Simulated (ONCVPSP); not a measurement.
## Scattering properties, ONCV potential for Pd

- Element: palladium
- Generator: ONCVPSP 4.0.1
- Type: optimised norm-conserving Vanderbilt (ONCV)
- Functional: LDA (Perdew-Zunger)
- Relativity: scalar-relativistic
- Frozen core: [Ar] 3d10 4s2
- Valence charge: 16
- Reference configuration: 4p6 4d10
- Partial waves: s scattering state at 0.23 Ha: rc 2.10 bohr, ncon 5, nbas 9, qcut 2.9 1/bohr, 1 projector; 4p: rc 1.55 bohr, ncon 4, nbas 8, qcut 7.7 1/bohr, 3 projectors, debl 2.4 Ha; 4d: rc 2.10 bohr, ncon 4, nbas 8, qcut 8.9 1/bohr, 2 projectors, debl 2.6 Ha
- Local potential: polynomial inside 1.40 bohr (lpopt 3, dvloc0 2 Ha)
- Core correction: none

In the s channel the program set the typed energies aside and used 0.050 Ha.

The phase is arctan(r·R′/R) of the radial function R(r), unwrapped; energies in Ha, scanned from -3 to 5 Ha. A pole is an energy at which the radial function vanishes at the test radius. The pseudo phase is shifted by a multiple of π to meet the all-electron one at the reference energy, and phase errors are pseudo minus all-electron; the curves can meet again beyond the range given. Levels narrower than the energy grid can be missing from the lists of poles.

Question: For each channel, where are the poles, and over which energies does the pseudopotential scatter like the atom?

Answer:

| channel | radius (bohr) | reference energy (Ha) | poles, all-electron | poles, pseudo | unbroken range about the reference energy with phases within 0.05 rad | phase error 1 Ha above the reference energy (rad) |
| --- | --- | --- | --- | --- | --- | --- |
| s | 2.13 | 0.05 | 2.43 | -0.77, 2.14 | -0.5 to 2.5 | -0.006 |
| p | 1.57 | -1.89 | -1.19 | -1.19 | the whole range | +0.000 |
| d | 2.13 | -0.16 | 0.21, 4.73 | 0.21, 4.74 | the whole range | +0.000 |

Note: ghosts flagged at negative energy: s at -21.3 eV; no localised positive-energy state flagged. A true bound ghost makes a file unfit for plane-wave use.

Phases in the s channel:

| E (Ha) | all-electron | pseudo |
| --- | --- | --- |
| -2.98 | 1.422 | 4.441 |
| -2.54 | 1.318 | 4.406 |
| -2.10 | 1.259 | 4.356 |
| -1.66 | 1.187 | 4.278 |
| -1.22 | 1.070 | 4.132 |
| -0.78 | 0.838 | 1.822 |
| -0.34 | 0.272 | 0.293 |
| 0.10 | -0.638 | -0.638 |
| 0.54 | -1.123 | -1.123 |
| 0.98 | -1.327 | -1.332 |
| 1.42 | -1.435 | -1.447 |
| 1.86 | -1.505 | -1.527 |
| 2.30 | -1.557 | -1.596 |
| 2.74 | -1.602 | -1.675 |
| 3.18 | -1.646 | -1.805 |
| 3.62 | -1.695 | -2.232 |
| 4.06 | -1.762 | -3.945 |
| 4.50 | -1.870 | -4.428 |
| 4.94 | -2.108 | -4.556 |

The ONCVPSP run behind this took 2.3 s of wall time on one thread (processor not recorded).
